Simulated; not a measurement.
Cn, 112 electrons, occupied as [Rn] 5f14 6d10 7s2 (a chosen configuration; the ground configuration is not known). Method: scalar-relativistic Kohn-Sham, SCAN, spin-unpolarised, spherical densities, finite nucleus; meta-GGA in the generalised Kohn-Sham scheme; Fermi nuclear charge, rms radius 6.07 fm (estimated from 0.836 A^(1/3) + 0.57 fm); computed with a radial shooting solver on a logarithmic mesh with Libxc functionals.

Normalised radial functions P(r) = r R(r), r in bohr:

r              6p       7s
0.002478   0.0234   0.0665
0.003941   0.0453   0.0642
0.006268   0.0841   0.0451
0.01005    0.1452   0.0008
0.01598    0.2127  -0.0601
0.02542    0.2247  -0.0940
0.04043    0.0698  -0.0283
0.06481   -0.2380   0.1115
0.1031    -0.2333   0.0627
0.1639     0.3156  -0.1685
0.2628     0.1713   0.0419
0.418     -0.6100   0.2030
0.6648     0.2392  -0.3078
1.057      1.1233  -0.0667
1.695      0.5681   0.6486
2.696      0.0870   0.6386
4.288      0.0037   0.2389
6.874      0.0000   0.0310

6p: eigenvalue -61.304 eV, 4 radial nodes at r = 0.0453, 0.128, 0.287, 0.615 bohr, <r> = 1.17 bohr, 90 % of the charge inside 1.67 bohr. 7s: eigenvalue -9.517 eV, 6 radial nodes at r = 0.0101, 0.0446, 0.116, 0.251, 0.510, 1.10 bohr, <r> = 2.47 bohr, 90 % of the charge inside 3.63 bohr.

The run behind this took 0.3 s (wall time) on one thread (processor not recorded).
